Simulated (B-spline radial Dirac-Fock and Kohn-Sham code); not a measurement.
# Auger decay of the 4f7/2 hole in Bk³⁺

System: the Bk³⁺ ion in the configuration [Rn] 5f8, inside a Watson sphere of charge -3 and radius 1.8 Å (a model of the Madelung potential; inside it an electron's potential energy is raised by 24.0 eV).

Calculated with an atomic code on a B-spline grid, using one-electron (LDA, Dirac) transition rates at Dirac-Fock energies. Kinetic energies are configuration averages from the vacuum level; the two-hole energies are estimated from single-hole states.

```csv
transition,kinetic energy (eV),width (meV),share (%)
N7-O1O7,63.25,41.7,6.5
N7-O3O4,81.14,53.9,8.5
N7-O3O5,94.44,124,19.4
N7-O2O7,140.5,39.2,6.1
N7-O4O5,208.8,11.1,1.7
N7-O3O7,218.6,70.2,11.0
N7-O4O7,334.4,61.4,9.6
N7-O5O7,346.7,82.5,12.9
N7-O6O7,468.8,32.2,5.0
N7-O7O7,470.4,33.6,5.3
```

The listed channels hold 86 % of the non-radiative rate. Summed by principal shells, of 0.638 eV in all: NOO 91.9 %, NOP 8.1 %.
